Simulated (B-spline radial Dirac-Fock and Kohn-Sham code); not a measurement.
Model: Dirac-Fock energy differences between relaxed states, corrected for Breit and QED terms. Program: a radial atomic solver. Free neutral atoms.

Q: Order these X-ray lines by photon energy, lowest first.
A. Rb Lβ4
B. At Mζ1
C. Sr Lβ3
D. Sb Lβ7
E. Sr Lγ2
F. Mo Lβ1

A: A (1820.4 eV), C (1950.1 eV), B (2023.9 eV), E (2202.3 eV), F (2396.2 eV), D (4125.7 eV).

Values without a named source are computed, but for edge energies of neutral atoms, which are taken from tables.
